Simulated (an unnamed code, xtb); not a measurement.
# Two structures of C2H4F3LiSi

We compare a, a singlet given by its coordinates, with b, a singlet given by its coordinates. Both are isolated molecules in the gas phase, relaxed with PBE0-D3(BJ)/pcseg-1.

a (Å):

```tsv
atom	x (Å)	y (Å)	z (Å)
C	-0.1873	0.8330	-1.1345
C	-1.1585	1.6953	-1.4431
F	-1.8995	0.1817	0.8126
F	1.1944	-1.2277	-0.2444
F	0.2524	-0.1275	1.6956
Li	-1.2204	0.6914	2.3088
Si	-0.2910	-0.5615	0.0976
H	0.7626	0.9053	-1.6722
H	-1.0220	2.4659	-2.2052
H	-2.1298	1.6524	-0.9499
H	-1.0753	-1.8115	-0.0057
```

Close contacts (Å): C1–C2 1.33, C1–Si7 1.86, F3–Li6 1.72, F3–Si7 1.91, F4–Si7 1.66, F5–Li6 1.79, F5–Si7 1.74, Li6–Si7 2.71, C1–H8 1.09, C2–H9 1.09, C2–H10 1.09, Si7–H11 1.48.

b (Å):

```xyz
11

C    -0.8735   -1.7141   -1.1699
C    -0.1216   -0.9938   -0.0163
F    -2.7412   -0.4858    1.1147
F    -0.8955   -0.8933    2.8556
F    -1.7420   -2.8232    1.4183
Li   -1.8170   -3.3707   -0.3990
Si   -1.3180   -1.2074    1.3301
H    -0.1425   -1.9734   -1.9531
H    -1.5574   -0.9908   -1.6437
H     0.7848   -1.5440    0.2822
H     0.1902    0.0536   -0.1711
```

Close contacts (Å): C1–C2 1.55, C1–Li6 2.06, C2–Si7 1.81, F3–Si7 1.61, F4–Si7 1.61, F5–Li6 1.90, F5–Si7 1.67, C1–H8 1.10, C1–H9 1.10, C2–H10 1.10, C2–H11 1.10.

Task: Which of the two would you expect CCSD(T)/def2-SVP + ΔMP2/def2-TZVPP electronic energies to favour?

Result: Structure a; the calculation gives E(b) − E(a) = +0.230 eV.

How the difference moves with the method:

| level | geometry | E(b) − E(a) (eV) | departure from the last row (eV) | job, with rough time for the two |
| --- | --- | --- | --- | --- |
| PBE0-D3(BJ)/pcseg-1 | PBE0-D3(BJ)/pcseg-1 | +0.506 | +0.277 | optimisation, 67 s |
| HF/def2-SVP | PBE0-D3(BJ)/pcseg-1 | +0.666 | +0.437 | part of the CCSD(T) run |
| MP2/def2-SVP | PBE0-D3(BJ)/pcseg-1 | +0.515 | +0.285 | part of the CCSD(T) run |
| CCSD(T)/def2-SVP | PBE0-D3(BJ)/pcseg-1 | +0.648 | +0.418 | single point |
| CCSD(T)/def2-SVP + ΔMP2/def2-TZVPP | PBE0-D3(BJ)/pcseg-1 | +0.230 |  | single point, 68 s |

The levels shown agree on the order. The largest departure from CCSD(T)/def2-SVP + ΔMP2/def2-TZVPP is that of HF/def2-SVP, 0.437 eV. Levels run at GFN2-xTB geometries aren't shown. The last row adds to CCSD(T) the change of the MP2 difference between the two basis sets, here −0.418 eV, a large step that makes the value less sure.

With harmonic frequencies from PBE0-D3(BJ)/pcseg-1 (ideal gas, rigid rotor, one conformer each, 298.15 K, 1 atm): on the last row, ΔE + ΔZPE = +0.259, ΔH = +0.255, ΔG = +0.268 eV.

The correlated steps freeze 10 core orbitals; the last core shell of Li is correlated, in a basis made for valence electrons. Run with the unnamed code; the last row on 2 threads of Arm Neoverse V1 on a shared host.

Hardware: 2 threads of Arm Neoverse V1. The machines were shared, so the times are rough. The unnamed code was a development build.
